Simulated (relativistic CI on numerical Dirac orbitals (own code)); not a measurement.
# Sensitivity of the levels of Mc+ to α and to the nuclear radius

Calculated at this level of theory: Dirac-Coulomb-Breit CI, orbitals from a KLI potential per configuration, valence Slater integrals scaled by 0.85, P86 correlation energy added to each configuration, derivatives by finite differences, QED left out (own radial code, finite nucleus).

CI space (outside the closed core [Rn] 5f14 6d10): 7s²7p², 7s²7p7d, 7s²7p8s, 7s7p³, 7s²7d², 7s²7p8p, 7s²7p8d, 7s²6f². Levels of other configurations are missing.

With x = (α/α₀)² − 1 an excitation energy changes as ω = ω₀ + qx; K = 2q/ω₀ is the relative enhancement. Terms are leading LS components, so labels can repeat. The field-shift factor is F = δν/δ⟨r²⟩ for the transition from the lowest level.

Lowest level 7s²7p² ³P0.

```tsv
Level	ω₀ (cm⁻¹)	q (cm⁻¹)	K	F (GHz/fm²)
7s²7p² ³P1	44881.5	110900	4.94	-263
7s²7p² ¹D2	48760.9	108800	4.46	-254
7s²7p8s ³P°0	83326.8	71150	1.71	126
7s²7p8s ³P°1	83759.3	71170	1.7	120
7s²7p8p ³D1	98537.0	76260	1.55	-31.2
7s²7p7d ³F°2	100289.2	97420	1.94	-104
7s²7p8p ³P0	101080.7	76540	1.51	-30.8
7s²7p² ³P2	101493.4	233100	4.59	-553
7s²7p7d ³P°2	101812.7	97720	1.92	-144
7s²7p7d ³D°1	102575.4	93710	1.83	-97.5
7s²7p7d ³F°3	102996.2	93800	1.82	-82.8
7s²7p8p ³P1	106803.9	90170	1.69	-75
7s²7p8p ³D2	107352.5	93890	1.75	-87.4
7s²7p² ¹S0	110353.4	235600	4.27	-552
```

Correlation outside the listed configurations is missing or only estimated: errors of thousands of cm⁻¹ between configurations and terms are usual at this charge. Rates and lifetimes follow the computed energies and can be off by large factors. The fine structure of a lone outer electron comes out too small, for d and f at times inverted, and misplaced configurations move strength between like terms.
